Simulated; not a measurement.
Consider the redistribution: `C[O][GeH2][CH3]` + `NC[SiH](O)Br` → `[CH3][GeH2][CH2]N` + `CO[SiH](O)Br`.

Program: an electronic-structure code. Geometries: PBE0-D4/def2-TZVP. ΔE: electronic, gas phase. CBS: MP2 limit from def2 TZ/QZ plus the TZ coupled-cluster correction, frozen cores. DFT in def2-TZVPP. For Br, Ge outer-core shells are correlated without core-valence functions, which leaves a few kJ/mol of doubt a bond. Scalar relativity is left out up to krypton. Each species was taken in one conformer, which may not be the lowest.

```csv
species,r2SCAN energy (Eh)
`C[O][GeH2][CH3]`,-2233.22738
`NC[SiH](O)Br`,-3035.39412
`[CH3][GeH2][CH2]N`,-2213.33526
`CO[SiH](O)Br`,-3055.30917
```

(1) Work out ΔE.

Largest T1 diagnostic among the species: 0.011.

## Answers

(1) ΔE = (-2213.33526) + (-3055.30917) − (-2233.22738) − (-3035.39412) = -0.02293 Eh = -60.2 kJ/mol. CCSD(T)/CBS gives -66.2 kJ/mol.

From PBE to PBE0 (25 % exact exchange), in def2-TZVPP and without D4, ΔE moves by −5.0 kJ/mol.

Wall times of runs on species here (10 to 13 atoms): PBE0-D4/def2-TZVPP single point (4 runs), 1.9 to 6.5 s each on 2 to 4 threads; PBE0-D4/def2-TZVP vibrational analysis, 90 s on 4 threads. They ran on various AMD EPYC, Arm Neoverse and Intel Xeon processors. The hosts were shared, and the program was a development build.
